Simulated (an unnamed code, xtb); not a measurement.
PBE against B3LYP (VWN5) for SiCl3(OH), multiplicity 1. Each level is taken at its own relaxed geometries (xtb for GFN2-xTB; the unnamed code for the rest; where no basis is named, def2-TZVP; DFT functionals carry a dispersion term only where D3 is named).

The structure compared is the lowest at B3LYP (VWN5) among those that both levels reach and that pass the checks made (modes over 15 cm⁻¹, clear bonding, no singlet with degenerate open orbitals and, where defined, T1 under 0.022 for singlets or 0.03 for open shells and <S²> within 0.1 of the pure value). Its geometry at PBE:

```xyz
6

Si     0.0915    -0.2669     0.1171
Cl    -0.3730    -1.2378     1.8425
Cl    -0.3957    -1.4319    -1.4968
Cl     2.1063     0.0995     0.0389
O     -0.7690     1.1244     0.1316
H     -0.6601     1.7127    -0.6334
```
Charge 0, spin multiplicity 1.

```
quantity                                                     GFN2-xTB    PBE  B3LYP (VWN5)
-----------------------------------------------------------  --------  -----  ------------
Cs saddle (mode on H atoms) above the Cs minimum (kcal/mol)         -    0.4             ?
mean Cl–Si bond (Å)                                             2.009  2.044             ?
mean O–H bond (Å)                                               0.956  0.971             ?
mean O–Si bond (Å)                                              1.618  1.636             ?
highest mode (cm⁻¹)                                              3627   3748             ?
harmonic zero-point energy (kcal/mol)                           11.29  11.93             ?
```

Task: Estimate the withheld B3LYP (VWN5) values from the levels shown.

Result: 
- Cs saddle (mode on H atoms) above the Cs minimum (kcal/mol), B3LYP (VWN5): 0.4
- mean Cl–Si bond (Å), B3LYP (VWN5): 2.041
- mean O–H bond (Å), B3LYP (VWN5): 0.962
- mean O–Si bond (Å), B3LYP (VWN5): 1.622
- highest mode (cm⁻¹), B3LYP (VWN5): 3850
- harmonic zero-point energy (kcal/mol), B3LYP (VWN5): 12.20

PBE − B3LYP (VWN5): Cs saddle (mode on H atoms) above the Cs minimum (kcal/mol) 0.0; mean Cl–Si bond (Å) +0.003; mean O–H bond (Å) +0.009; mean O–Si bond (Å) +0.014; highest mode (cm⁻¹) -102; harmonic zero-point energy (kcal/mol) -0.28.

A dash: that level gave no like point that passes the checks.

Energy differences are electronic, without zero-point terms. The ab initio and DFT runs are restricted. Only some starts were tried; other isomers or loose complexes may lie lower. Modes are matched by rank, not by symmetry. 

B3LYP (VWN5) is itself an approximate functional, so these are differences between two approximations. Differences are taken before rounding.
Bonds are judged by distance (1.2 times the sum of covalent radii, 1.32 for bridging hydrogen, 1.5 where pieces are held stiffly; atoms across a flat four-ring of two O, N, S or halogen bridges, and doubly bridged s-block atoms, are not joined).
